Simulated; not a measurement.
The numbers below are computed, except where a source is named.
The protactinium ion Pa4+, configuration [Rn] 5f1. Code: a radial shooting solver on a logarithmic mesh with Libxc functionals. Model: scalar-relativistic Kohn-Sham, LDA (Slater exchange, Perdew-Wang correlation), spin-polarised, spherical densities, point nucleus; open shells are filled with parallel spins first (spin-orbit coupling, left out, can overturn this in heavy ions).

Local quantities along the radius. ELF = 1/(1 + alpha^2) is the electron localisation function; alpha = (tau - tau_W)/tau_unif compares the Pauli kinetic energy density with that of the uniform gas (summed over spins); r v_xc is r times the local exchange-correlation potential of spin up (hartree bohr). tau is taken from the large components.

r (bohr),ELF,alpha,r v_xc
0.001539,0.999,0.02618,-0.1621
0.002069,0.999,0.03221,-0.2006
0.00276,0.998,0.04168,-0.2443
0.00371,0.997,0.05848,-0.2946
0.004949,0.992,0.08895,-0.3469
0.006653,0.977,0.1532,-0.4004
0.008874,0.921,0.2932,-0.4471
0.01193,0.722,0.6212,-0.4863
0.01604,0.417,1.183,-0.5238
0.02139,0.345,1.377,-0.5840
0.02876,0.551,0.9022,-0.6897
0.03836,0.734,0.6015,-0.8055
0.05158,0.662,0.7138,-0.8819
0.06879,0.384,1.266,-0.9199
0.09249,0.461,1.081,-1.036
0.1244,0.703,0.6496,-1.190
0.1659,0.505,0.9895,-1.203
0.223,0.341,1.391,-1.239
0.2974,0.688,0.6740,-1.440
0.3999,0.602,0.8130,-1.425
0.5333,0.316,1.472,-1.278
0.717,0.621,0.7820,-1.325
0.964,0.513,0.9744,-1.272
1.286,0.386,1.261,-1.173
1.729,0.677,0.6904,-1.119
2.306,0.634,0.7593,-0.9187
3.1,0.164,2.258,-0.5773
4.135,0.004,16.41,-0.2657
5.559,0.000,396.3,-0.07633

On this mesh the ELF has minima near r = 0.019, 0.080, 0.19, 0.53, 1.1 bohr, which separate the shells, and maxima near 0.045 (0.74), 0.12 (0.70), 0.35 (0.71), 0.83 (0.64), 2.0 (0.71).

Cost: the run behind this took 0.45 s of wall time on one thread (processor not recorded).
